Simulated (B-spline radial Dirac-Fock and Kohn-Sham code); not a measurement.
# Ionisation of each subshell: Ac²⁺

System: the Ac²⁺ ion, configuration [Rn] 7s1; nuclear rms radius 5.6697 fm (A = 227).

The run's input, task.json:

```json
{"items": [{
  "Z": 89,
  "q": 2,
  "cfg": [[1, 0, 2], [2, 0, 2], [2, 1, 6], [3, 0, 2], [3, 1, 6], [3, 2, 10], [4, 0, 2], [4, 1, 6], [4, 2, 10], [4, 3, 14], [5, 0, 2], [5, 1, 6], [5, 2, 10], [6, 0, 2], [6, 1, 6], [7, 0, 1]],
  "A": 227,
  "rrms": 5.6697,
  "do": ["binding"]
}]}
```

Command: `python xray_run.py task.json out`

Level of theory: relaxed Dirac-Fock hole states (ΔSCF) with Breit and QED corrections and a finite nucleus; a radial atomic solver. Electron correlation is not included. Energies are counted from the vacuum level. Subshells whose hole state is unreliable or did not converge are left out.

All terms are in eV, carry their sign (relaxation lowers the binding energy) and add up to the binding energy; ⟨r⟩ is the mean radius of the orbital in the initial state.

```tsv
subshell	−ε (Koopmans)	relaxation	Gaunt	retardation	self-energy	vacuum polarisation	binding energy	⟨r⟩ (bohr)
K	107530.3	-100.83	-472.99	45.39	-298.73	71.17	106774.3	0.014
L1	20023.8	-59.96	-56.30	4.29	-47.71	10.89	19875.0	0.059
L2	19258.7	-65.57	-95.46	9.38	-3.38	1.10	19104.7	0.048
L3	16004.8	-60.08	-61.50	14.36	-4.25	-0.34	15893.0	0.058
M1	5084.0	-33.29	-10.82	0.79	-11.17	2.53	5032.0	0.154
M2	4738.0	-34.80	-18.58	1.50	-1.05	0.28	4685.4	0.146
M3	3986.9	-31.79	-11.48	2.84	-1.09	-0.11	3945.2	0.163
M4	3436.5	-35.38	-8.20	0.78	0.76	-0.12	3394.3	0.141
M5	3282.8	-34.37	-5.67	0.85	0.37	-0.11	3243.8	0.146
N1	1317.7	-14.58	-2.32	0.16	-2.90	0.66	1298.7	0.337
N2	1162.5	-14.68	-4.15	0.32	-0.20	0.06	1143.8	0.337
N3	967.6	-13.10	-2.26	0.65	-0.21	-0.04	952.6	0.371
N4	717.6	-13.29	-1.18	0.08	0.24	-0.04	703.4	0.370
N5	681.2	-12.81	-0.60	0.11	0.15	-0.04	668.0	0.381
N6	352.3	-13.42	0.25	-0.11	0.21	-0.03	339.2	0.375
N7	343.3	-13.16	0.51	-0.10	0.17	-0.03	330.7	0.381
O1	307.2	-5.15	-0.40	0.01	-0.65	0.15	301.2	0.719
O2	246.3	-4.88	-0.75	0.04	0.00	0.01	240.8	0.753
O3	202.7	-4.24	-0.33	0.12	-0.01	-0.02	198.3	0.828
O4	110.4	-3.65	-0.04	-0.01	0.08	-0.01	106.8	0.945
O5	104.0	-3.47	0.06	-0.01	0.06	-0.01	100.6	0.974
P2	44.74	-0.97	-0.10	0.00	0.01	0.00	43.68	1.798
P3	37.12	-0.74	-0.03	0.02	0.01	0.00	36.37	2.008
Q1	16.68	-0.06	-0.01	0.00	-0.02	0.01	16.60	3.849
```

For the deepest level, K (1s), the Breit terms make up -0.400 % of the binding energy, QED -0.213 % and orbital relaxation -0.094 %.

Spin-orbit splittings: 2p 3211.8 eV, 3p 740.2 eV, 3d 150.5 eV, 4p 191.2 eV, 4d 35.43 eV, 4f 8.58 eV, 5p 42.49 eV, 5d 6.21 eV.

Going to the tabulated ground configuration of the next ion removes an electron from Q1 (7s), computed at 16.60 eV. NIST lists 17.436 ± 0.006 eV as the ionisation energy of this species (semi-empirical), +0.84 eV from the computed value.
